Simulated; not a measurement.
The numbers below are computed, except where a source is named.
Species: Cm2+. Configuration: [Xe] 4f14 5d10 5f8 6s1.75 6p6 7p0.25 (fractional occupations, a model configuration).

Level of theory: scalar-relativistic Kohn-Sham, PBE, spin-unpolarised, spherical densities, point nucleus (a radial shooting solver on a logarithmic mesh with Libxc functionals).

Energy parts (eV):
| part | energy |
|---|---|
| total | -849664.14 |
| kinetic | 1020812.66 |
| electron-nucleus | -2169381.72 |
| Hartree | 312779.27 |
| exchange-correlation | -13874.35 |

Orbitals (lengths in bohr, moments of r in powers of bohr; <r^-3> diverges for s and p1/2; r(max) is where P^2 peaks):
orbital	occ.	eigenvalue (eV)	r(max)	<r^-3>
1s	2	-128997.0	0.007486	-
2s	2	-24530.81	0.04511	-
2p	6	-20035.24	0.03909	57120
3s	2	-6288.521	0.1281	-
3p	6	-5054.436	0.1321	14090
3d	10	-4060.291	0.1082	1502
4s	2	-1652.731	0.2846	-
4p	6	-1250.739	0.3065	3790
4d	10	-872.6255	0.3092	371.3
4f	14	-480.6645	0.2663	84.52
5s	2	-384.7688	0.5848	-
5p	6	-258.0506	0.6525	940.1
5d	10	-131.8293	0.7318	76.27
5f	8	-18.4679	0.9243	8.169
6s	1.75	-68.1664	1.236	-
6p	6	-38.5802	1.495	144.3
7p	0.25	-10.5243	3.971	18.78

The highest occupied level is 7p at -10.524 eV. Summed over all electrons, <r^2> = 59.64 bohr^2, which gives a Langevin (diamagnetic) susceptibility term of -47.2 x 10^-6 cm^3/mol.

Run on one thread of a shared host, so times are rough (Arm Neoverse V2): 0.21 s of CPU time, 0.21 s wall, 15 iterations on 2626 mesh points.
